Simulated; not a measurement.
Values are calculated unless marked as measured or tabulated.
Neutral mercury, 80 electrons, occupied as [Xe] 4f14 5d8 6s2 5f2 (not the ground configuration).

Code: a radial shooting solver on a logarithmic mesh with Libxc functionals. Model: scalar-relativistic Kohn-Sham, exchange-only B88, spin-polarised, spherical densities, point nucleus; open shells are filled with parallel spins first (spin-orbit coupling, left out, can overturn this in heavy ions).

Energy parts (eV):
| part | energy |
|---|---|
| total | -533835.48 |
| kinetic | 599602.98 |
| electron-nucleus | -1328723.08 |
| Hartree | 205248.38 |
| exchange | -9963.76 |

Orbitals (lengths in bohr, moments of r in powers of bohr):
| orbital | occ. | eigenvalue (eV) | <r^4> |
|---|---|---|---|
| 1s up | 1 | -83216.39 | 3.987e-07 |
| 1s down | 1 | -83216.39 | 3.987e-07 |
| 2s up | 1 | -14765.35 | 0.00005816 |
| 2s down | 1 | -14765.17 | 0.00005816 |
| 2p up | 3 | -12733.33 | 0.00004759 |
| 2p down | 3 | -12733.18 | 0.00004759 |
| 3s up | 1 | -3518.998 | 0.002098 |
| 3s down | 1 | -3518.928 | 0.002098 |
| 3p up | 3 | -2932.096 | 0.002319 |
| 3p down | 3 | -2932.018 | 0.002319 |
| 3d up | 5 | -2315.268 | 0.001781 |
| 3d down | 5 | -2315.137 | 0.001781 |
| 4s up | 1 | -789.1974 | 0.04663 |
| 4s down | 1 | -789.0156 | 0.04663 |
| 4p up | 3 | -596.8194 | 0.06253 |
| 4p down | 3 | -596.6473 | 0.06250 |
| 4d up | 5 | -368.8072 | 0.08577 |
| 4d down | 5 | -368.6053 | 0.08559 |
| 4f up | 7 | -116.0122 | 0.1591 |
| 4f down | 7 | -115.7325 | 0.1572 |
| 5s up | 1 | -138.4526 | 1.181 |
| 5s down | 1 | -137.2058 | 1.172 |
| 5p up | 3 | -86.4035 | 2.140 |
| 5p down | 3 | -84.9002 | 2.132 |
| 5d up | 5 | -27.9747 | 8.327 |
| 5d down | 3 | -26.3803 | 8.732 |
| 5f up | 2 | -0.5189 | 24000 |
| 6s up | 1 | -19.6655 | 50.35 |
| 6s down | 1 | -18.8321 | 53.45 |

The highest occupied level is 5f up at -0.519 eV. The density falls to 0.001 e/bohr^3 at r = 3.89 bohr. Summed over all electrons, <r^2> = 292.7 bohr^2, which gives a Langevin (diamagnetic) susceptibility term of -232 x 10^-6 cm^3/mol. Spin moment in Bohr magnetons: 4.

Timing: the run behind this took 0.64 s (wall time) on one thread (processor not recorded).
